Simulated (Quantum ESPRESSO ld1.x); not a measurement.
Problem. All-electron atom: At II in [Hg] 6p4. All-electron calculation, Dirac Kohn-Sham, LDA (Slater exchange, VWN5 correlation), spin-unpolarised, spherical densities, point nucleus; open shells fill j = l - 1/2 first. Program: ld1.x of Quantum ESPRESSO 7.5. Some entries of the table are withheld. Estimate them.

orbital  occ.  eigenvalue (hartree)  <1/r> (bohr^-1)  <r^2> (bohr^2)
1s1/2       2              -3516.66            107.3       0.0003252
2s1/2       2              -637.224            26.70        0.004855
2p1/2       2              -612.877            26.63        0.003397
2p3/2       4              -517.401            20.80        0.004573
3s1/2       2              -155.667              (1)         0.03144
3p1/2       2              -144.637            9.678         0.02846
3p3/2       4              -123.117            8.145         0.03473
3d3/2       4              -105.141            8.049         0.02634
3d5/2       6              -100.613            7.717         0.02803
4s1/2       2              -36.8635            4.166          0.1491
4p1/2       2                   (2)            4.056             (3)
4p3/2       4                   (4)            3.523             (5)
4d3/2       4              -18.8057            3.334          0.1849
4d5/2       6              -17.8020            3.217          0.1951
4f5/2       6              -7.57374            2.906          0.2045
4f7/2       8              -7.33492            2.861          0.2103
5s1/2       2                   (6)            1.775             (7)
5p1/2       2              -5.41297            1.657          0.7829
5p3/2       4              -4.30708            1.460          0.9541
5d3/2       4              -1.84885            1.198           1.395
5d5/2       6              -1.70397            1.154           1.492
6s1/2       2              -1.01688           0.6756           4.165
6p1/2       2              -0.62067           0.5656           5.863
6p3/2       2              -0.49669           0.4925           7.517
7s1/2       0              -0.19850           0.2540           27.63
5f5/2       0                   (8)          0.08504           242.1
5f7/2       0                   (9)          0.08483           242.6

Solution. 
(1) 3s1/2 <1/r> (bohr^-1): 9.771
(2) 4p1/2 eigenvalue (hartree): -32.0293
(3) 4p1/2 <r^2> (bohr^2): 0.1504
(4) 4p3/2 eigenvalue (hartree): -26.6455
(5) 4p3/2 <r^2> (bohr^2): 0.1806
(6) 5s1/2 eigenvalue (hartree): -7.14504
(7) 5s1/2 <r^2> (bohr^2): 0.6964
(8) 5f5/2 eigenvalue (hartree): -0.03438
(9) 5f7/2 eigenvalue (hartree): -0.03436

The calculation behind this took 1.5 s on one thread (processor not recorded).
